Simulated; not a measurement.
Species: Ti. Configuration: [Ar] 3d2 4s2. All-electron calculation, scalar-relativistic Kohn-Sham, SCAN, spin-unpolarised, spherical densities, finite nucleus; meta-GGA in the generalised Kohn-Sham scheme; Fermi nuclear charge, rms radius 3.5921 fm. Program: a radial shooting solver on a logarithmic mesh with Libxc functionals.

Local quantities along the radius. ELF = 1/(1 + alpha^2) is the electron localisation function; alpha = (tau - tau_W)/tau_unif compares the Pauli kinetic energy density with that of the uniform gas. tau is taken from the large components.

```
   r/bohr * ELF (the largest magnitude, 1, reaches the edge; | marks zero)
 0.003988 |                                                      *
 0.005277 |                                                      *
 0.006927 |                                                      *
 0.009165 |                                                      *
  0.01213 |                                                      *
  0.01604 |                                                      *
  0.02123 |                                                      *
  0.02809 |                                                      *
  0.03716 |                                                     *
  0.04878 |                                                    *
  0.06455 |                                           *
   0.0854 |                       *
    0.113 |              *
   0.1495 |                       *
   0.1978 |                                        *
   0.2617 |                                              *
   0.3436 |                                        *
   0.4546 |           *
   0.6015 |         *
   0.7958 |                                       *
    1.053 |                                            *
    1.393 |                                  *
    1.843 |          *
     2.42 |       *
    3.201 |                           *
    4.236 |                                            *
    5.605 |                                            *
    7.416 |                          *
    9.812 |  *
```

On this mesh the ELF has minima near r = 0.11, 0.52, 2.1 bohr, which separate the shells, and maxima near 0.26 (0.85), 1.1 (0.82), 4.9 (0.84).

Self-consistent cycle (total energy in hartree, residual of the potential): 1: -853.594139, 3e+00; 2: -853.756585, 2e+00; 3: -853.844748, 4e-01; 4: -853.847625, 2e-01; 5: -853.849036, 2e-02; 6: -853.849136, 9e-03; 7: -853.849071, 3e-03; 8: -853.849074, 2e-03; 9: -853.849075, 8e-04; 10: -853.849076, 5e-04; 11: -853.849076, 6e-04; 12: -853.849076, 2e-04; 13: -853.849076, 8e-05; 14: -853.849076, 7e-05; 15: -853.849076, 5e-05; 16: -853.849076, 4e-06; 17: -853.849076, 7e-06; 18: -853.849076, 6e-06; 19: -853.849076, 5e-07.

The calculation behind this needed 0.12 s of wall time on one thread (processor not recorded).
